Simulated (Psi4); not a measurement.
CdI$_{2}$, singlet, geometry from GFN2-xTB (bent here, whereas the true gas-phase molecule is linear and has no dipole moment) (all electrons, no relativity).

Psi4 was given this input:
```
memory 2 GB

molecule {
0 1
Cd   -0.45271074    0.22026185    0.31313575
I     0.02097574    1.79846839   -1.74306259
I     0.38902644   -1.99795082    1.45946794
}

set {
  basis 3-21g
  scf_type pk
}

energy('scf')
print_variables()
```

**Question.** Estimate the dipole moment that Psi4 with HF/3-21G returns for this input.

**Answer.** 3.49 D

**Question.** What is the computed number of basis functions (HF/3-21G)?

**Answer.** 105 (with Cartesian d functions)
